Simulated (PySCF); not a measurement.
**Computed structure and properties of [ThF2]2+**

System: [ThF2]2+ (singlet); start: template (C2v). Method: PySCF 2.14.0, RKS PBE0, Th Stuttgart RSC 1997 with ECP60, F def2-SVP; non-relativistic Hamiltonian with scalar-relativistic core potentials where named; density fitting; no spin-orbit coupling.

Input of the relaxation:

```python
mol = gto.M(atom='''
Th     0.00000     0.00000    -0.12091
F      1.92010    -0.00000     0.73839
F     -1.92010     0.00000     0.73839''',
    basis={'Th': 'Stuttgart RSC 1997', 'F': 'def2-SVP'},
    ecp={'Th': 'Stuttgart RSC 1997'},
    charge=2, spin=0)
mf = dft.RKS(mol, xc='PBE0')
mf.grids.atom_grid = (50, 194)  # f atoms: unpruned, at least (60, 302)
mf = mf.density_fit()  # fitting sets: Th AutoAux, F def2-universal-JKFIT
mf.conv_tol = 1e-08; mf.max_cycle = 55
mf.kernel(dm0)  # dm0: converged density of the start geometry
# quasi-Newton relaxation in Cartesian coordinates to a largest gradient under 0.00045 Eh/bohr, steps kept in the point group
```

Run from Python with OMP_NUM_THREADS=2; the lines above give its settings. Where DIIS fails, smearing, a level shift and second-order steps follow.
It took 34 s on 2 threads of Arm Neoverse V2, with other jobs on the host, from the converged density of the start.

Course of the relaxation:

| step | energy above end (eV) | largest force component within the symmetry (eV/Å) |
| --- | --- | --- |
| 0 | 0.6554 | 3.432 |
| 1 | 0.0797 | 0.749 |
| 2 | 0.0524 | 0.483 |
| 3 | 0.0386 | 0.343 |
| 4 | 0.0163 | 0.188 |
| 5 | 0.0089 | 0.475 |
| 6 | 0.0038 | 0.219 |
| 7 | 0.0001 | 0.015 |
| 8 | 0.0000 | 0.005 |

Relaxed geometry (C2v):

```xyz
3

Th    0.0000    0.0000   -0.2959
F     1.6008    0.0000    0.8259
F    -1.6008    0.0000    0.8259
```

| contact | Å |
| --- | --- |
| Th1–F2 (F) | 1.955 |
| Th1–F3 (F) | 1.955 |

On the finer grid (75, 302):

| Item | Value |
| --- | --- |
| HOMO | -23.86 eV |
| LUMO | -14.55 eV |
| Dipole about the centre of mass | 4.82 D |
| Set of Mulliken populations of Th1 outside the core potential | s 4.04, p 11.99, d 10.92, f 0.59 |
| D3(BJ) dispersion energy (not in the energies) | -0.035 eV |

```csv
atom,Mulliken (e),Löwdin (e),spin (e)
Th1,2.46,1.57,0.00
F2,-0.23,0.21,0.00
F3,-0.23,0.21,0.00
```

On the grid (50, 194), as all that follows. Harmonic modes: a minimum; lowest 100 cm⁻¹ (negative: unstable), highest 736 cm⁻¹, zero-point energy 0.096 eV.

Taking off one F (charge -1, singlet; the rest: singlet) in vacuum, both parts rigid, costs 25.13 eV; the small basis without counterpoise inflates it. Most of it is the attraction of opposite charges; other ways to part are cheaper, and one spin state was tried for the rest.

Rigid scan of F along the line from its metal:

```
distance to F2 (Å)  energy (eV)
              1.65        2.357
              1.75        0.903
              1.85        0.196
              1.95        0.000
              2.05        0.147
              2.15        0.513
              2.35        1.579
```

One start shape was tried, so this needn't be the lowest isomer.

No other spin state of this charge was computed.
